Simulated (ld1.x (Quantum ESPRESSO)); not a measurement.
**O: TM pseudisation with PBEsol, scalar-relativistic reference atom.**

- Element: O (Z = 8)
- Generator: ld1.x (Quantum ESPRESSO) 7.5
- Type: norm-conserving Troullier–Martins (Kleinman–Bylander form)
- Functional: PBEsol
- Relativity: scalar-relativistic
- Frozen core: [He]
- Valence charge: 6
- Reference configuration: 2s2 2p4
- Partial waves: 2p (bound): rc 2.10 bohr; 2s (bound): rc 0.70 bohr
- Local potential: the s channel
- Core correction: none

All-electron outer shells of the reference configuration (PBEsol, scalar-relativistic, ld1.x):

```tsv
shell	level (eV)	outermost node (bohr)	outermost maximum (bohr)
1s	-512.77	–	0.13
2s	-23.81	0.28	0.87
2p	-8.97	–	0.82
```

**Question.** Estimate the cutoffs (Ry, on a coarse ladder) from which the occupation-weighted sum of valence levels, in a spherical-Bessel basis at the reference potential, stays within 10 and 1 mRy of its value at 400 Ry.

**Answer.** 80 Ry and 200 Ry.

**Question.** What does a ghost test show?

**Answer.** No extra level below or beside the all-electron valence levels (p, s, d, f tested).

**Question.** Which valence shell sets the plane-wave cutoff?

**Answer.** 2s: its level needs 180 Ry to come within 1 mRy, against 40 Ry for 2p.

**Question.** Tests: 2s2 2p3; 2s2 2p2; 2s2 2p1; 2s2 2p0; 2s0 2p6; 2s2 2p3.5; 2s1 2p5. Which has the largest error in its energy relative to the reference configuration, and how large is it?

**Answer.** 2s2 2p0, with +7042 meV (all-electron minus pseudo) on +180.19 eV.

Cost: the calculation behind this needed 1.4 s of wall time on one thread (processor not recorded).
